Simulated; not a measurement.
Fr3+, 84 electrons, occupied as [Hg] 6p4 (the NIST ground configuration). Method: non-relativistic Kohn-Sham, TPSS, spin-unpolarised, spherical densities, point nucleus; meta-GGA in the generalised Kohn-Sham scheme; relativity is left out, which matters for an element this heavy; computed with a radial shooting solver on a logarithmic mesh with Libxc functionals.

Unscreened Slater integrals over Kohn-Sham orbitals (cm^-1). Empty in this configuration: 5f.

| integral | value |
|---|---|
| F0(6p,6p) | 92549 |
| F2(6p,6p) | 51239 |
| F0(6p,6s) | 97388 |
| G1(6p,6s) | 66994 |
| F0(6p,5d) | 112920 |
| F2(6p,5d) | 36229 |
| G1(6p,5d) | 10369 |
| G3(6p,5d) | 10042 |
| F0(6p,5p) | 114890 |
| F2(6p,5p) | 31637 |
| G0(6p,5p) | 5432.7 |
| G2(6p,5p) | 7515.3 |
| F0(6p,5f) | 98021 |
| F2(6p,5f) | 47139 |
| G2(6p,5f) | 36627 |
| G4(6p,5f) | 26235 |
| F0(6s,6s) | 103410 |
| F0(6s,5d) | 124030 |
| G2(6s,5d) | 15289 |
| F0(6s,5p) | 126580 |
| G1(6s,5p) | 9058.6 |
| F0(6s,5f) | 104830 |
| G3(6s,5f) | 34930 |
| F0(5d,5d) | 194050 |
| F2(5d,5d) | 103100 |
| F4(5d,5d) | 69948 |
| F0(5d,5p) | 206740 |
| F2(5d,5p) | 109290 |
| G1(5d,5p) | 138020 |
| G3(5d,5p) | 86962 |
| F0(5d,5f) | 134670 |
| F2(5d,5f) | 57418 |
| F4(5d,5f) | 35133 |
| G1(5d,5f) | 63537 |
| G3(5d,5f) | 38656 |
| G5(5d,5f) | 27327 |
| F0(5p,5p) | 222730 |
| F2(5p,5p) | 120850 |
| F0(5p,5f) | 138640 |
| F2(5p,5f) | 53663 |
| G2(5p,5f) | 39564 |
| G4(5p,5f) | 26706 |
| F0(5f,5f) | 108460 |
| F2(5f,5f) | 52602 |
| F4(5f,5f) | 33601 |
| F6(5f,5f) | 24373 |

Derived for the open shells (J is the average intra-shell exchange parameter used in DFT+U). 6p: J = F2/5 = 10250 cm^-1.

The run behind this took 0.15 s on one thread (processor not recorded).
